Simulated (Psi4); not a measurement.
H4AlF2N (SMILES N.[F][AlH][F]), singlet, at a GFN2-xTB geometry (such geometries of metal compounds can be far from the true shape). Base run: CCSD(T)/def2-SVP (Psi4 1.11).

Psi4 was given this input:
```
memory 2 GB

molecule {
0 1
Al    0.09171219   -0.31035374    0.44498568
H     1.02248194   -1.35229610    1.00492044
F     0.24905392    1.23259678    1.03723426
F    -1.40038199   -0.83196859   -0.06273867
N     0.78823692    0.14666569   -1.45726056
H     0.76890504   -0.64446973   -2.09378347
H     1.72131898    0.54764743   -1.45863932
H     0.13932982    0.85140346   -1.80694784
}

set {
  basis def2-svp
  freeze_core true
}

energy('ccsd(t)')
print_variables()
```

Each row names what was changed in the base input (with any setting that the change needs).

```csv
change,ΔE vs base (mEh),MP2 correlation (Eh),basis functions,core-seconds (rough)
base,0.000,-0.62551,80,40
method = fno-ccsd(t),0.000,-0.62551,80,20
method = ccsd,[?],-0.62551,80,30
method = mp4,-1.311,-0.62551,80,20
method = qcisd(t),-0.519,-0.62551,80,20
method = mp3,[?],-0.62538,80,5
method = mp2,35.906,-0.62538,80,3
method = dlpno-mp2,35.955,-0.62533,80,5
```

**Question.** Fill in the missing entries.

**Answer.** 
- method = ccsd, ΔE vs base (mEh): 9.741
- method = mp3, ΔE vs base (mEh): 20.665
